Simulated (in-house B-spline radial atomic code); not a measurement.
Settings and results of a run for Th VI (Th5+) (with a hole in an inner shell). Level of theory: Dirac-Hartree-Fock, average of the jj configuration, Fermi nucleus of rms radius 5.7848 fm; calculated with a radial B-spline atomic code at the basis-set limit.

In the input, a minus or plus after the letter marks the j = l - 1/2 or j = l + 1/2 subshell.

Command:
```bash
python run_scf.py task.json out
```
Settings (nuclear radius in fm, mass in u):
```
Z                90
configuration    1s2 2s2 2p6 3s2 3p6 3d10 4s2 4p6 4d-3 4d+6 4f14 5s2 5p6 5d10 6s2 6p6
hamiltonian      dirac
method           hf
spin_polarised   False
nucleus          fermi
rms_radius       5.7848
atomic_mass      232.03805
speed_of_light   137.035999084
```

Output (hartree, bohr):
```
 radial grid: 70 intervals, B-splines of order 8, outer radius 33.6842 bohr

 iter        energy (Eh)    residual
    1      -26471.431497    1.55e+00
    2      -26479.189088    2.53e-01
    3      -26480.114464    7.12e-02
    4      -26480.188567    2.52e-02
    5      -26480.198767    7.29e-03
    6      -26480.199472    2.20e-03
    7      -26480.199537    2.07e-04
    8      -26480.199538    2.60e-05
    9      -26480.199538    6.98e-07

 total energy                    -26480.19954
 kinetic                           32010.7859
 electron-nucleus                 -67744.6601
 electron-electron                  9253.6746

 first-order corrections (not in the total)
   Gaunt                            38.7390
   retardation                      -4.0926
   frequency dependence             -0.9017
   self-energy                      30.8369
   Uehling                          -7.4341
   Wichmann-Kroll                    0.3859
   recoil                            0.0361

 orbital      occ     eigenvalue          <r>       <r^2>       <1/r>     <1/r^3>       <r^4>       r_max    small
 1s1/2      2.000     -4061.6128    0.0141041 0.000278627     117.798           - 2.20482e-07    0.008454  1.21e-01
 2s1/2      2.000      -761.7203    0.0584426  0.00411672     29.6569           - 3.02305e-05     0.05018  2.84e-02
 2p1/2      2.000      -733.0480    0.0475219  0.00285663      29.571           - 1.74867e-05     0.03607  2.85e-02
 2p3/2      4.000      -606.7733    0.0574369  0.00402122     22.2052     32554.4 3.18258e-05     0.04471  2.43e-02
 3s1/2      2.000      -196.1093     0.151876   0.0265575     10.8309           -  0.00107226      0.1414  9.74e-03
 3p1/2      2.000      -183.1377     0.143004   0.0239612     10.7265           - 0.000916837      0.1312  9.68e-03
 3p3/2      4.000      -153.8890     0.160799   0.0300753     8.79141     8032.47  0.00142035      0.1483  8.47e-03
 3d3/2      4.000      -133.2762     0.139232   0.0227643     8.66605     1415.51 0.000917281      0.1145  8.31e-03
 3d5/2      6.000      -127.3866     0.144356   0.0243351     8.27391     1107.72  0.00103244       0.119  8.02e-03
 4s1/2      2.000       -52.8979     0.330449    0.123316     4.63586           -   0.0217676       0.315  3.49e-03
 4p1/2      2.000       -46.9037     0.329362    0.123479     4.52533           -   0.0223329      0.3114  3.40e-03
 4p3/2      4.000       -39.3958     0.363499     0.15009     3.88382      2114.9   0.0328618       0.344  2.97e-03
 4d3/2      3.000       -30.0094     0.363298    0.152459     3.68519     348.677   0.0364514      0.3331  2.74e-03
 4d5/2      6.000       -28.5996     0.371669      0.1589     3.55934     267.008   0.0388143      0.3421  2.64e-03
 4f5/2      6.000       -16.1329     0.363029    0.154307     3.27695       64.59   0.0425081       0.293  2.28e-03
 4f7/2      8.000       -15.8940     0.368076    0.158386     3.22475     60.6387   0.0445792      0.2976  2.24e-03
 5s1/2      2.000       -13.8147     0.693746    0.537148     2.03541           -    0.403279      0.6575  1.08e-03
 5p1/2      2.000       -11.4557     0.722851    0.585747     1.92849           -    0.488448      0.6777  9.99e-04
 5p3/2      4.000        -9.6573     0.794176    0.706615     1.70042     480.845    0.710786      0.7438  8.60e-04
 5d3/2      4.000        -6.0351     0.888966    0.897283     1.50116     69.0477     1.21058      0.8082  7.05e-04
 5d5/2      6.000        -5.7731     0.915293    0.948494     1.43575     49.6615     1.34727      0.8284  6.49e-04
 6s1/2      2.000        -3.8556      1.48944     2.46481    0.888688           -     8.47786       1.389  2.82e-04
 6p1/2      2.000        -3.0437      1.61563     2.90696    0.813483           -     11.9179       1.494  2.43e-04
 6p3/2      4.000        -2.6715      1.77712     3.51133    0.725092     92.2013     17.3015       1.645  2.03e-04
```

Run time, properties included: 2.1 s on 1 thread of Arm Neoverse N1, on a shared host.

For the Dirac Hamiltonian the kinetic term is c α·p + (β - 1)c².
